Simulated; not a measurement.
Species: Rn59+. Configuration: [Ar] 3d9 (the NIST ground configuration). Calculated with a radial shooting solver on a logarithmic mesh with Libxc functionals: scalar-relativistic Kohn-Sham, SCAN, spin-polarised, spherical densities, finite nucleus; open shells are filled with parallel spins first (spin-orbit coupling, left out, can overturn this in heavy ions); meta-GGA in the generalised Kohn-Sham scheme; Fermi nuclear charge, rms radius 5.6915 fm. Some entries of the table are withheld. Estimate them.

| orbital | occ. | eigenvalue (eV) | r(max) (bohr) |
|---|---|---|---|
| 1s up | 1 | -102367.5 | 0.009124 |
| 1s down | 1 | -102367.3 | 0.009124 |
| 2s up | 1 | -21622.25 | 0.05331 |
| 2s down | 1 | -21617.78 | 0.05330 |
| 2p up | 3 | -18894.07 | 0.04481 |
| 2p down | 3 | -18889.89 | 0.04480 |
| 3s up | 1 | -7818.317 | (1) |
| 3s down | 1 | -7810.374 | (2) |
| 3p up | 3 | -7032.158 | (3) |
| 3p down | 3 | -7024.472 | (4) |
| 3d up | 5 | -6323.792 | 0.1209 |
| 3d down | 4 | -6315.066 | 0.1209 |

Answer. 
(1) 3s up r(max) (bohr): 0.1486
(2) 3s down r(max) (bohr): 0.1487
(3) 3p up r(max) (bohr): 0.1491
(4) 3p down r(max) (bohr): 0.1492

Cost: the run behind this took 0.18 s (wall time) on one thread (processor not recorded).
